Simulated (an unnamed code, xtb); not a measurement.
One start relaxed at several levels (xtb for GFN2-xTB, else the unnamed code in def2-TZVP; the unnamed code runs restricted): CH8NSi2 (charge +1), drawn as [CH2+][Si@@H](N)[SiH3].

```xyz
12

N     -0.9399    -0.2955     1.6628
Si    -0.1175     1.3198    -1.0915
C      1.3356    -1.4173     0.1283
Si    -0.3152    -0.6094     0.0158
H     -1.8538     0.1973     1.5499
H     -0.2845     0.3832     2.1110
H     -1.4343     1.9680    -1.1801
H      0.3963     1.0564    -2.4436
H      0.8162     2.1985    -0.3718
H      1.4892    -2.3994    -0.3048
H      2.1541    -0.9089     0.6257
H     -1.2460    -1.4928    -0.7018
```
Charge +1, spin multiplicity 1.

Bonds are judged by distance (1.2 times the sum of covalent radii, 1.32 for bridging hydrogen, 1.5 where pieces are held stiffly; atoms across a flat four-ring of two O, N, S or halogen bridges, and doubly bridged s-block atoms, are not joined).

```csv
level,first stationary point,lowering from it (kcal/mol),final structure,point group,C–Si bonds (Å),N–Si bonds (Å),Si–Si bonds (Å),lowest mode (cm⁻¹),"rough cost (core-s, shared machine)"
GFN2-xTB,minimum,0.0,[NH2+]=[SiH]C[SiH3],C1,1.852 to 1.974,1.679,-,36,-
PBE-D3(BJ),minimum,0.0,[?],C1,[?],[?],[?],[?],400
```

Question: Estimate the withheld PBE-D3(BJ) entries.

Answer: 
- PBE-D3(BJ), final structure: formed Si–C (bonds: 2 C–H, 2 C–Si, 2 H–N, 4 H–Si, 1 N–Si, 1 Si–Si)
- PBE-D3(BJ), C–Si bonds (Å): 1.833 to 1.905
- PBE-D3(BJ), N–Si bonds (Å): 1.667
- PBE-D3(BJ), Si–Si bonds (Å): 2.610
- PBE-D3(BJ), lowest mode (cm⁻¹): 103

GFN2-xTB: Another start of this set ends 16.7 kcal/mol lower at this level (C[SiH2][NH+]=[SiH2]; C1).
PBE-D3(BJ): Another start of this set ends 1.17 kcal/mol lower at this level (C[SiH2][SiH]=[NH2+]; C1).
